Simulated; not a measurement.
The dubnium ion Db99+, 6 electrons, occupied as [He] 2s2 2p2 (the NIST ground configuration).

All-electron calculation, Dirac Kohn-Sham, PBEsol, spin-unpolarised, spherical densities, point nucleus; open shells are shared between the two j in proportion to 2j + 1. Program: a radial shooting solver on a logarithmic mesh with Libxc functionals.

Energy parts (hartree):
total: -19580.2293
kinetic: 30105.1113
electron-nucleus: -50128.7365
Hartree: 593.6722
exchange-correlation: -150.2764

Orbitals (lengths in bohr, moments of r in powers of bohr; r(max) is where P^2 peaks):
orbital,occ.,eigenvalue (hartree),r(max)
1s1/2,2,-6469.562,0.006157
2s1/2,2,-1633.596,0.03832
2p1/2,0.666667,-1611.739,0.02589
2p3/2,1.33333,-1312.261,0.03631

The highest occupied level is 2p3/2 at -35708 eV. Summed over all electrons, <r^2> = 0.009606 bohr^2, which gives a Langevin (diamagnetic) susceptibility term of -0.00761 x 10^-6 cm^3/mol. The density falls to 0.001 e/bohr^3 at r = 0.21 bohr.

Timing: the calculation behind this took 0.04 s on one thread (processor not recorded).
